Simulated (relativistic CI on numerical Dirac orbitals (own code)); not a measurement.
**Slater and spin-orbit integrals, Po XXXVIII**

Calculated at this level of theory: Dirac-Coulomb-Breit CI, orbitals from a KLI potential per configuration, model QED (radiative potential, 1s self-energy scaled to tabulated hydrogen-like ionisation energies), unscaled Slater integrals (own radial code, finite nucleus).

Slater integrals F^k, G^k are unscaled and averaged over j, outside the closed core [Ar] 3d10; ζ comes from projecting the Hamiltonian with its Breit term on Σ l·s of the shell.

- 4s2 4p6 4d10 4f: ζ(4f) = 19908 cm⁻¹; <r>(4f) = 0.3463, <r^2>(4f) = 0.1365 (bohr units).
- 4s2 4p6 4d9 4f2: ζ(4d) = 104120, F^2(4f,4f) = 305570, F^4(4f,4f) = 200080, F^6(4f,4f) = 146620, F^2(4d,4f) = 273100, F^4(4d,4f) = 177600, G^1(4d,4f) = 280800, G^3(4d,4f) = 193550, G^5(4d,4f) = 142190, ζ(4f) = 19742 cm⁻¹; <r>(4d) = 0.369, <r^2>(4d) = 0.1558, <r>(4f) = 0.3468, <r^2>(4f) = 0.1369 (bohr units).
- 4s2 4p5 4d10 4f2: ζ(4p) = 872310, F^2(4f,4f) = 305520, F^4(4f,4f) = 200050, F^6(4f,4f) = 146590, F^2(4p,4f) = 278200, G^2(4p,4f) = 222180, G^4(4p,4f) = 162680, ζ(4f) = 19679 cm⁻¹; <r>(4p) = 0.3646, <r^2>(4p) = 0.1508, <r>(4f) = 0.3468, <r^2>(4f) = 0.1369 (bohr units).

Averages of the first 10 configurations, taken without configuration mixing, which lowers the lowest level and can move excited configurations by several eV; other configurations of the list can lie among them:

| Configuration | Parity | States | Average energy above the lowest level (eV) |
| --- | --- | --- | --- |
| 4s2 4p6 4d10 4f | odd | 14 | 5.7 |
| 4s2 4p6 4d9 4f2 | even | 910 | 279.0 |
| 4s2 4p6 4d10 5s | even | 2 | 298.4 |
| 4s2 4p5 4d10 4f2 | odd | 546 | 577.1 |
| 4s2 4p6 4d10 5p | odd | 6 | 399.6 |
| 4s 4p6 4d10 4f2 | even | 182 | 823.6 |
| 4s2 4p4 4d10 4f3 | odd | 5460 | 1149.2 |
| 4s2 4p6 4d10 5d | even | 10 | 522.5 |
| 4s2 4p6 4d9 4f 5s | odd | 280 | 568.5 |
| 4s2 4p6 4d8 4f2 5s | even | 8190 | 841.5 |

Time and hardware: the run behind this needed 3.1 s (wall time) on one thread (processor not recorded).
